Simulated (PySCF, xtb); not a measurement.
3,4-difluoro-2H-oxete (C₃H₂F₂O), SMILES C1(F)COC=1F.

GFN2-xTB (xtb) at its own geometry gives an orbital gap of 4.93 eV and a dipole moment of 2.45 D.

Geometry optimised at B3LYP-D3(BJ)/def2-SVP.

Q: What does PBE/def2-TZVP run with PySCF give? (Estimate from the structure and the level; the computed values follow.)

A: gap 5.30 eV (levels -5.33 and -0.03 eV), dipole 1.53 D.
